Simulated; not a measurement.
Reactions of CH₅NSn (`C=[N][SnH3]`).

Program: an electronic-structure code. Geometries: PBE0-D4/def2-TZVP. ΔE: electronic, gas phase. CBS: MP2 limit from def2 TZ/QZ plus the TZ coupled-cluster correction, frozen cores. This one scheme is used for every species. Functionals use def2-TZVPP. B3LYP here is the variant with VWN-RPA as its local correlation; programs differ in this. Elements past krypton have def2 core potentials. For Br, Ga, Sn outer-core shells are correlated without core-valence functions, which leaves a few kJ/mol of doubt a bond. Scalar relativity is left out up to krypton. Each species was taken in one conformer, which may not be the lowest.

| reaction | r2SCAN-D4 (kcal/mol) | B3LYP-D4 (kcal/mol) |
| --- | --- | --- |
| `C=[N][SnH3]` + `CCl` → `Cl[CH2][SnH3]` + `C=N` | 5.0 | 5.1 |
| `C=[N][SnH3]` + `FC[SiH2]F` → `F[SiH2][CH](F)[SnH3]` + `C=N` | 4.0 | 4.1 |
| `C=[N][SnH3]` + `[GaH3]` → `[GaH2][SnH3]` + `C=N` | -15.8 | -15.9 |
| `C=[N][SnH3]` + HBr → `[Br][SnH3]` + `C=N` | -27.6 | -27.2 |
| `C=[N][SnH3]` + `O=CO` → `O=C[O][SnH3]` + `C=N` | -13.6 | -12.8 |

(1) Give the CCSD(T)/CBS values in the same order. (Best estimate.)

Largest T1 diagnostic: 0.017, for `O=C[O][SnH3]`.

Results:

(1) Computed: 3.8, 3.4, -16.2, -27.6, -13.9 kcal/mol.

Wall times of runs on species here (2 to 11 atoms): PBE0-D4/def2-TZVPP single point (12 runs), 0.5 to 5.5 s each; PBE0-D4/def2-TZVP vibrational analysis (11 runs), 3.5 s to 2.4 min each. They ran on 2 threads of various AMD EPYC and Arm Neoverse processors (where recorded). Some hosts were shared with other jobs. The program was a development build.
